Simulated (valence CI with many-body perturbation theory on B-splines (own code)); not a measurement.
## E1 transitions of Ts102+

Level of theory: configuration interaction combined with many-body perturbation theory (CI+MBPT): five valence electrons over a frozen Dirac-Fock core [Ne], radial functions for each j: 11 s, 11 p, 10 d, 8 f, 5 g, 2 h, with the one-electron correlation potential Σ1, the two-electron term Σ2, the three-electron term Σ3, Breit, model QED; selected CI, second order for the rest, scaled by the run's own slope (own B-spline code, finite nucleus).

The last digits are not significant, and no measured levels were compared; by estimate large intervals hold to a few tenths of a per cent, small ones and those within an open d or f shell to about a per cent. Among the levels kept, up to 4300 cm⁻¹ of a level comes from second order outside the variational space, and about a tenth of that is noise between levels of different J, which matters for small intervals. The start configuration was taken from a lighter ion of the sequence.

Lines 51 to 100 of 531 in falling wavelength, among levels below 699.08 Ry, chosen from the strongest by gf and those to the six lowest levels. Wavelengths and rates use the calculated energies. Electric multipoles are in the length gauge with retardation, E1 and E2 with the static RPA response of the core. Weak lines are less certain than strong ones. Lines between different terms over intervals too small for the method are left out, as are lines whose strength nearly cancels. Where a level lies close to another of its J and parity, the split of strength between their lines is uncertain. The highest levels of a list are the least certain.

Levels are named by their leading jj configuration (3d3/2^4 stands for four electrons in 3d with j = 3/2), which in mixed levels can hold well under half, so a name can repeat and another be missing. Letters in brackets count levels of one name in rising energy.

| λ vac (Å) | Upper | Lower | A (s⁻¹) | S (a.u.) with core polarisation | S without |
| --- | --- | --- | --- | --- | --- |
| 11.39 | (3s^2 3p1/2 3p3/2 3d5/2) J=5/2 [a] | (3s^2 3p1/2 3p3/2^2) J=5/2 | 2.24e+12 | 9.78e-03 | 9.85e-03 |
| 11.38 | (3s 3p1/2^2 3d5/2^2) J=7/2 | (3s 3p1/2^2 3p3/2 3d5/2) J=5/2 [b] | 3.96e+12 | 2.31e-02 | 2.32e-02 |
| 11.37 | (3s^2 3p1/2 3d3/2 3d5/2) J=7/2 [a] | (3s^2 3p1/2 3p3/2 3d3/2) J=7/2 | 1.02e+12 | 5.91e-03 | 5.95e-03 |
| 11.35 | (3s 3p1/2 3p3/2^2 3d5/2) J=3/2 [b] | (3s 3p1/2 3p3/2^3) J=5/2 | 2.28e+12 | 6.57e-03 | 6.61e-03 |
| 11.34 | (3s 3p1/2^2 3d5/2^2) J=9/2 | (3s 3p1/2^2 3p3/2 3d5/2) J=7/2 [a] | 4.99e+12 | 3.59e-02 | 3.62e-02 |
| 11.33 | (3s 3p1/2^2 3d5/2^2) J=3/2 | (3s 3p1/2^2 3p3/2 3d5/2) J=3/2 [b] | 1.43e+12 | 4.10e-03 | 4.13e-03 |
| 11.32 | (3s^2 3p1/2 3d3/2 3d5/2) J=5/2 [b] | (3s^2 3p1/2 3p3/2 3d3/2) J=3/2 [b] | 4.27e+12 | 1.84e-02 | 1.85e-02 |
| 11.30 | (3s 3p1/2^2 3d5/2^2) J=3/2 | (3s 3p1/2^2 3p3/2 3d5/2) J=1/2 | 2.06e+12 | 5.87e-03 | 5.92e-03 |
| 11.29 | (3s^2 3p3/2 3d3/2 3d5/2) J=5/2 [a] | (3s^2 3p3/2^2 3d3/2) J=5/2 | 1.80e+12 | 7.67e-03 | 7.73e-03 |
| 11.29 | (3s^2 3p1/2 3p3/2 3d5/2) J=3/2 [a] | (3s^2 3p1/2 3p3/2^2) J=3/2 | 2.87e+12 | 8.15e-03 | 8.21e-03 |
| 11.26 | (3s^2 3p1/2 3d5/2^2) J=5/2 | (3s^2 3p1/2 3p3/2 3d5/2) J=7/2 [b] | 1.22e+12 | 5.16e-03 | 5.19e-03 |
| 11.26 | (3s 3p1/2^2 3d3/2 3d5/2) J=5/2 [b] | (3s 3p1/2^2 3p3/2 3d3/2) J=3/2 [b] | 2.19e+12 | 9.24e-03 | 9.31e-03 |
| 11.25 | (3s 3p1/2^2 3d3/2 3d5/2) J=7/2 [b] | (3s 3p1/2^2 3p3/2 3d3/2) J=5/2 [b] | 2.46e+12 | 1.38e-02 | 1.39e-02 |
| 11.22 | (3s^2 3p3/2 3d3/2 3d5/2) J=7/2 [b] | (3s^2 3p3/2^2 3d3/2) J=7/2 | 3.18e+12 | 1.78e-02 | 1.79e-02 |
| 11.22 | (3s^2 3p1/2 3p3/2 3d5/2) J=5/2 [a] | (3s^2 3p1/2 3p3/2^2) J=3/2 | 8.86e+11 | 3.71e-03 | 3.73e-03 |
| 11.22 | (3s 3p1/2 3p3/2^2 3d5/2) J=5/2 [a] | (3s 3p1/2 3p3/2^3) J=3/2 [a] | 1.05e+12 | 4.38e-03 | 4.41e-03 |
| 11.22 | (3s 3p1/2^2 3p3/2 3d5/2) J=5/2 [a] | (3s 3p1/2^2 3p3/2^2) J=5/2 | 3.15e+12 | 1.32e-02 | 1.33e-02 |
| 11.21 | (3s 3p1/2^2 3d3/2 3d5/2) J=1/2 | (3s 3p1/2^2 3p3/2 3d3/2) J=1/2 [b] | 3.11e+12 | 4.33e-03 | 4.36e-03 |
| 11.21 | (3s^2 3p3/2 3d3/2 3d5/2) J=3/2 [b] | (3s^2 3p3/2^2 3d3/2) J=3/2 [b] | 2.83e+12 | 7.86e-03 | 7.92e-03 |
| 11.19 | (3s^2 3p1/2^2 3d5/2) J=5/2 | (3s^2 3p1/2^2 3p3/2) J=3/2 | 4.59e+12 | 1.90e-02 | 1.92e-02 |
| 11.19 | (3s^2 3p1/2 3d3/2 3d5/2) J=5/2 [a] | (3s^2 3p1/2 3p3/2 3d3/2) J=3/2 [a] | 3.16e+12 | 1.31e-02 | 1.32e-02 |
| 11.18 | (3s^2 3p1/2 3p3/2 3d5/2) J=3/2 [b] | (3s^2 3p1/2 3p3/2^2) J=1/2 | 4.43e+12 | 1.22e-02 | 1.23e-02 |
| 11.18 | (3s^2 3p1/2 3d3/2 3d5/2) J=7/2 [a] | (3s^2 3p1/2 3p3/2 3d3/2) J=5/2 [a] | 3.64e+12 | 2.01e-02 | 2.02e-02 |
| 11.17 | (3s 3p1/2 3p3/2^2 3d5/2) J=1/2 [c] | (3s 3p1/2 3p3/2^3) J=1/2 | 3.27e+12 | 4.50e-03 | 4.53e-03 |
| 11.16 | (3s^2 3p1/2 3p3/2 3d5/2) J=1/2 | (3s^2 3p1/2 3p3/2^2) J=1/2 | 5.12e+12 | 7.02e-03 | 7.07e-03 |
| 11.15 | (3s 3p1/2^2 3d5/2^2) J=5/2 | (3s 3p1/2^2 3p3/2 3d5/2) J=3/2 [a] | 1.07e+12 | 4.41e-03 | 4.44e-03 |
| 11.15 | (3s^2 3p1/2 3d3/2 3d5/2) J=9/2 | (3s^2 3p1/2 3p3/2 3d3/2) J=7/2 | 4.61e+12 | 3.15e-02 | 3.17e-02 |
| 11.15 | (3s 3p1/2^2 3d3/2 3d5/2) J=7/2 [a] | (3s 3p1/2^2 3p3/2 3d3/2) J=5/2 [a] | 3.75e+12 | 2.05e-02 | 2.06e-02 |
| 11.14 | (3s 3p1/2^2 3p3/2 3d5/2) J=1/2 | (3s 3p1/2^2 3p3/2^2) J=1/2 | 4.20e+12 | 5.73e-03 | 5.77e-03 |
| 11.14 | (3s^2 3p1/2 3p3/2 3d5/2) J=5/2 [b] | (3s^2 3p1/2 3p3/2^2) J=5/2 | 1.30e+12 | 5.32e-03 | 5.36e-03 |
| 11.13 | (3s 3p1/2^2 3d5/2^2) J=7/2 | (3s 3p1/2^2 3p3/2 3d5/2) J=7/2 [b] | 2.14e+12 | 1.16e-02 | 1.17e-02 |
| 11.13 | (3s 3p1/2 3p3/2^2 3d5/2) J=3/2 [d] | (3s 3p1/2 3p3/2^3) J=3/2 [b] | 4.92e+12 | 1.34e-02 | 1.35e-02 |
| 11.12 | (3s 3p1/2^2 3d3/2 3d5/2) J=5/2 [a] | (3s 3p1/2^2 3p3/2 3d3/2) J=3/2 [a] | 3.69e+12 | 1.50e-02 | 1.51e-02 |
| 11.11 | (3s 3p1/2 3p3/2 3d3/2 3d5/2) J=3/2 | (3s 3p1/2 3p3/2^2 3d3/2) J=3/2 [a] | 1.70e+12 | 4.61e-03 | 4.64e-03 |
| 11.11 | (3s 3p1/2^2 3p3/2 3d5/2) J=3/2 [b] | (3s 3p1/2^2 3p3/2^2) J=1/2 | 3.65e+12 | 9.88e-03 | 9.95e-03 |
| 11.11 | (3s 3p1/2 3p3/2^2 3d5/2) J=3/2 [a] | (3s 3p1/2 3p3/2^3) J=3/2 [a] | 3.99e+12 | 1.08e-02 | 1.09e-02 |
| 11.10 | (3s^2 3p1/2 3d3/2 3d5/2) J=3/2 [a] | (3s^2 3p1/2 3p3/2 3d3/2) J=1/2 [a] | 1.67e+12 | 4.50e-03 | 4.54e-03 |
| 11.10 | (3s^2 3p1/2 3d3/2 3d5/2) J=3/2 [a] | (3s^2 3p1/2 3p3/2 3d3/2) J=3/2 [a] | 2.67e+12 | 7.20e-03 | 7.25e-03 |
| 11.10 | (3s 3p1/2 3p3/2 3d3/2 3d5/2) J=5/2 [b] | (3s 3p1/2 3p3/2^2 3d3/2) J=3/2 [a] | 4.69e+12 | 1.90e-02 | 1.91e-02 |
| 11.10 | (3s^2 3p1/2 3d3/2 3d5/2) J=3/2 [b] | (3s^2 3p1/2 3p3/2 3d3/2) J=1/2 [b] | 3.45e+12 | 9.29e-03 | 9.36e-03 |
| 11.09 | (3s 3p1/2^2 3d3/2 3d5/2) J=3/2 [b] | (3s 3p1/2^2 3p3/2 3d3/2) J=3/2 [b] | 2.32e+12 | 6.25e-03 | 6.30e-03 |
| 11.09 | (3s 3p1/2^2 3p3/2 3d5/2) J=7/2 [a] | (3s 3p1/2^2 3p3/2^2) J=5/2 | 5.17e+12 | 2.79e-02 | 2.80e-02 |
| 11.09 | (3s^2 3p1/2 3d3/2 3d5/2) J=5/2 [a] | (3s^2 3p1/2 3p3/2 3d3/2) J=5/2 [a] | 1.73e+12 | 6.98e-03 | 7.03e-03 |
| 11.08 | (3s 3p1/2 3p3/2^2 3d5/2) J=5/2 [d] | (3s 3p1/2 3p3/2^3) J=5/2 | 4.76e+12 | 1.92e-02 | 1.93e-02 |
| 11.08 | (3s^2 3p3/2 3d3/2 3d5/2) J=1/2 [b] | (3s^2 3p3/2^2 3d3/2) J=3/2 [b] | 4.78e+12 | 6.41e-03 | 6.46e-03 |
| 11.08 | (3s 3p1/2 3p3/2^2 3d5/2) J=5/2 [b] | (3s 3p1/2 3p3/2^3) J=3/2 [a] | 4.30e+12 | 1.73e-02 | 1.74e-02 |
| 11.06 | (3s 3p1/2^2 3p3/2 3d5/2) J=5/2 [b] | (3s 3p1/2^2 3p3/2^2) J=3/2 | 5.84e+12 | 2.34e-02 | 2.36e-02 |
| 11.06 | (3s 3p1/2^2 3d3/2 3d5/2) J=9/2 | (3s 3p1/2^2 3p3/2 3d3/2) J=7/2 | 4.54e+12 | 3.03e-02 | 3.05e-02 |
| 11.06 | (3s^2 3p3/2^2 3d5/2) J=3/2 | (3s^2 3p3/2^3) J=3/2 | 6.81e+12 | 1.82e-02 | 1.83e-02 |
| 11.06 | (3s^2 3p3/2 3d3/2 3d5/2) J=5/2 [d] | (3s^2 3p3/2^2 3d3/2) J=3/2 [b] | 4.29e+12 | 1.72e-02 | 1.73e-02 |

Timing: the calculation behind this took 3.9 min (wall time) on one thread of Intel Xeon Platinum 8259CL (Skylake/Cascade Lake). The host was shared with other jobs, which can slow a run.
